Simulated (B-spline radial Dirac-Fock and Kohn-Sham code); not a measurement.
# Ra: non-radiative channels of the 4s vacancy

System: atomic radium, 1s2 2s2 2p6 3s2 3p6 3d10 4s2 4p6 4d10 4f14 5s2 5p6 5d10 6s2 6p6 7s2.

The computed values come from a radial B-spline solver: independent-particle rates on relativistic LDA orbitals of the hole state (multipoles up to L = 3, Coulomb Auger matrix elements, transition energies from Dirac-Fock). Kinetic energies are configuration averages from the vacuum level; the two-hole energies are estimated from single-hole states.

```
transition  kinetic energy (eV)  width (meV)  share (%)
   N1-N3N7                 9.90          316        2.2
   N1-N3O1                42.32          842        6.0
   N1-N2O4                52.63         1240        8.8
   N1-N2O5                58.38         1960       13.9
   N1-N2P1                96.49          165        1.2
   N1-N3O2                101.3         1010        7.2
   N1-N2P3                122.2          191        1.4
   N1-N3O3                142.3          980        6.9
   N1-N3O4                231.7          851        6.0
   N1-N3O5                237.8         1060        7.5
   N1-N3P1                275.8          151        1.1
   N1-N4O1                285.8          317        2.2
   N1-N3P2                294.6          147        1.0
   N1-N3P3                301.6          140        1.0
   N1-N5O1                319.1          444        3.1
   N1-N5O2                378.1          175        1.2
   N1-N5O3                418.9          140        1.0
   N1-N6N6                599.3          164        1.2
   N1-N6N7                606.3          315        2.2
   N1-N7N7                615.3          271        1.9
   N1-N6O1                640.2          370        2.6
   N1-N7O1                648.2          480        3.4
   N1-N6O3                739.9          216        1.5
   N1-N7O3                747.9          228        1.6
```

Coster-Kronig rates are the weakest part of this model and often come out 1.5 to 2.5 times too large. The listed channels hold 86 % of the non-radiative rate. Summed by principal shells, of 14.1 eV in all: NNO 77.0 %, NNN 11.0 %, NNP 8.9 %, NOO 2.1 %, NNQ 0.5 %, NOP 0.4 %.
